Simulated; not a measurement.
The first iterations of a band of C3H5IO (10 atoms, charge 0, multiplicity 1).

These are results of RKS PBE-D4/def2-SVP, not measurements.

```
movable images  : 5
climbing image  : yes
spring          : 5.0 eV/Å²
optimiser       : quadratic models (default)
start path      : through a guess of the saddle point
force threshold : 0.03 eV/Å
iteration limit : 60
end points      : relaxed
```

Initial state:

```xyz
10
Properties=species:S:1:pos:R:3
I -1.262 2.216 1.092
C -0.492 0.738 -0.460
C 0.838 0.106 -0.041
C -0.052 -1.117 0.253
O -1.166 -0.478 -0.437
H -0.618 1.317 -1.394
H 1.394 0.567 0.795
H 1.512 -0.043 -0.908
H 0.214 -2.081 -0.224
H -0.286 -1.276 1.328
```

Final state:

```xyz
10
Properties=species:S:1:pos:R:3
I -1.296 2.416 0.346
C -0.442 0.491 -0.313
C 0.962 0.163 0.145
C 0.722 -1.317 -0.167
O -1.145 -0.618 0.267
H -0.544 0.503 -1.413
H 1.129 0.485 1.199
H 1.727 0.629 -0.509
H -1.840 -0.923 -0.352
H 0.810 -1.881 0.800
```

| iteration | highest image above the first end (eV) | largest band force component (eV/Å) |
| --- | --- | --- |
| 1 | 5.209 | 11.363 |
| 2 | 4.311 | 3.225 |
| 3 | 3.975 | 2.216 |
| 4 | 3.836 | 1.363 |
| 5 | 3.776 | 1.075 |

**Question.** Does the band converge within its limit, and where does its top end?

**Answer.** The forces met the threshold. It ended after 15 iterations with the highest image 3.713 eV above the first end. Neighbouring images differ by up to 1.8 eV, so the band resolves the path poorly. A vibrational analysis at the climbing image gives one clearly imaginary mode, 507i cm⁻¹: a first-order saddle point. The orbitals stay closed-shell, which can raise the energy where a bond breaks towards radicals; this wasn't checked here.

Run time: 2.5 min on 2 threads of Arm Neoverse V2 (shared host), peak memory 0.15 GiB.
